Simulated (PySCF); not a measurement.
bismuth atom (Bi), quartet (core potentials on Bi); PBE0/def2-SVPD, IEF-PCM(water) (PySCF).

A correct input:

The PySCF input:
```python
from pyscf import gto, scf, dft, solvent

mol = gto.Mole()
mol.atom = '''
    Bi    0.00000000    0.00000000    0.00000000
'''
mol.basis = 'def2-svpd'
mol.ecp = {'Bi': 'def2-svpd'}
mol.spin = 3
mol.verbose = 4
mol.build()

mf = dft.UKS(mol)
mf.xc = 'pbe0'
mf = mf.PCM()
mf.with_solvent.method = 'IEF-PCM'
mf.with_solvent.eps = 78.3553
mf.kernel()
```

It converges to -214.61376 Eh.

Edit:
```diff
 mf.with_solvent.method = 'IEF-PCM'
-mf.with_solvent.eps = 78.3553
+mf.with_solvent.eps = 1.78
 mf.kernel()
```

Task: What does the program do after this edit?

Result: The optical dielectric constant of water was typed for the static one. The run ends without an error and gives nearly the same energy, 59.4 µEh from the correct input's -214.61376 Eh.

Edit:
```diff
 mf = mf.PCM()
-mf.with_solvent.method = 'IEF-PCM'
+mf.with_solvent.method = 'IEFPCM-SMD'
 mf.with_solvent.eps = 78.3553
```

Task: Predict the outcome of the edited job.

Result: The model's name is misspelt. The program stops before any SCF cycle: `RuntimeError: Unknown implicit solvent model: IEFPCM-SMD`.
